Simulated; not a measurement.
Reactions of C2H10BNSi (`CNB(C)[SiH3]`).

Isolated molecules relaxed with PBE0-D4/def2-TZVP; ΔE leaves out vibrations. CCSD(T)/CBS is the MP2 limit (def2-TZVPP, def2-QZVPP) plus CCSD(T) − MP2 in def2-TZVPP, frozen cores. This one scheme is used for every species, atoms too. Functionals use def2-TZVPP. Open shells (•) are unrestricted, without spin–orbit coupling. Spin–orbit coupling would lower the free atoms: a little for B, C, Si. Elements past krypton have def2 core potentials. For Sn outer-core shells are correlated without core-valence functions, so the limit isn't a true one: a few kJ/mol of doubt a bond, and 10 to 20 or more in all where bonds break to atoms. One conformer a species, not always the lowest.

| reaction | r2SCAN-D4 (kcal/mol) |
| --- | --- |
| `CNB(C)[SiH3]` + `C=C=C(O)Cl` → `C=C=C(Cl)O[SiH3]` + `CBNC` | -23.4 |
| `CNB(C)[SiH3]` + H₂S → `CB([SiH3])S` + CH₃NH₂ | 10.8 |
| `CNB(C)[SiH3]` → `BN(C)[SiH2]C` | -11.9 |
| `CNB(C)[SiH3]` + H₂ → `CB[SiH3]` + CH₃NH₂ | 32.9 |
| `CNB(C)[SiH3]` → `CCBN[SiH3]` | -17.0 |
| `CNB(C)[SiH3]` + `[SnH4]` → `C[B]([SiH3])[SnH3]` + CH₃NH₂ | 37.2 |
| `CNB(C)[SiH3]` + `[CH3][Al]([F])[F]` → `C[CH2][Al]([F])[F]` + `CB(N)[SiH3]` | -3.5 |
| `CNB(C)[SiH3]` → B• + 2 C• + 10 H• + N• + Si• | 1303.0 |
| `CNB(C)[SiH3]` + CH₄ → `CB(C)[SiH3]` + CH₃NH₂ | 36.3 |
| `CNB(C)[SiH3]` → `CBNC` + `[SiH2]` | 57.1 |

Question: Give the CCSD(T)/CBS values in the same order. (Estimate.)

Answer: Computed: -24.8, 11.7, -14.0, 32.1, -19.0, 35.0, -3.6, 1298.6, 36.2, 51.8 kcal/mol.

Largest T1 diagnostic: 0.014, for `[SiH2]`.

Wall times of runs on species here (2 to 15 atoms): PBE0-D4/def2-TZVPP single point (19 runs), 0.05 to 5 s each; r2SCAN-D4/def2-TZVPP single point (19 runs), 0.2 to 9 s each; MP2/def2-QZVPP single point (14 runs), 4.9 to 39 s each; PBE0-D4/def2-TZVP vibrational analysis (17 runs), 0.15 s to 4.3 min each. They ran on 2 to 4 threads of various AMD EPYC, Arm Neoverse and Intel Xeon processors (where recorded). Some hosts were shared, and the program was a development build.
